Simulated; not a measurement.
Values are calculated unless marked as measured or tabulated.
Db+, configuration [Rn] 5f14 6d2 7p2 (not the ground configuration). Code: a radial shooting solver on a logarithmic mesh with Libxc functionals. Model: Dirac Kohn-Sham, PBE, spin-unpolarised, spherical densities, finite nucleus; open shells are shared between the two j in proportion to 2j + 1; Fermi nuclear charge, rms radius 5.96 fm (estimated from 0.836 A^(1/3) + 0.57 fm).

X-ray form factor f0, the Fourier transform of the density (f0(0) = 104):

sin(theta)/lambda (1/angstrom),f0 (electrons)
0.05,102.517
0.1,98.950
0.15,94.612
0.2,90.029
0.25,85.315
0.3,80.593
0.4,71.704
0.5,64.093
0.6,57.807
0.8,48.282
1,41.451
1.25,35.119
1.5,30.124
2,22.307

The calculation behind this took 0.21 s (wall time) on one thread (processor not recorded).
